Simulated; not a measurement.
BrClFHOSi (`O[Si](F)(Cl)Br`). The species carries charge 0 and has multiplicity 1.

Z-matrix (Å, degrees):
```
Si
F 1 1.580
Cl 1 2.028 2 106.5
O 1 1.613 2 111.0 3 121.5
Br 1 2.176 2 108.3 3 -120.3
H 4 0.959 1 118.7 2 -77.8
```

(1) What are the harmonic wavenumbers in cm⁻¹ at PBE0-D4/def2-TZVP (finite differences of forces, unscaled)? (An estimate is asked.)

(2) Is this a minimum?

(3) Give the ideal-gas thermochemistry at 298.15 K and 1 bar (rigid rotor, harmonic oscillator; point group C1, symmetry number 1).

(4) And at 400, 500, 600, 800 and 1000 K?

Results:

(1) Computed: 120, 147, 217, 262, 262, 310, 452, 588, 811, 903, 1001, 3911.

(2) Yes, all 12 modes are real.

(3) Zero-point energy 53.7 kJ/mol; H(298) − E = 73.7 kJ/mol; entropy 353.2 J/(mol·K), of which translation 173.6, rotation 120.5, vibration 59.2; G(298) − E = -31.6 kJ/mol.

(4) 
| T (K) | H − E (kJ/mol) | S (J/mol/K) | G − E (kJ/mol) |
| --- | --- | --- | --- |
| 400 | 83.8 | 382.5 | -69.2 |
| 500 | 94.6 | 406.4 | -108.6 |
| 600 | 105.7 | 426.8 | -150.3 |
| 800 | 129.0 | 460.2 | -239.1 |
| 1000 | 153.0 | 486.9 | -333.9 |

Wall times of runs on this molecule (6 atoms): PBE0-D4/def2-TZVP relaxation, 44 s; PBE0-D4/def2-TZVP vibrational analysis, 1.8 min. They ran on 4 threads (processor not recorded). The program was a development build.
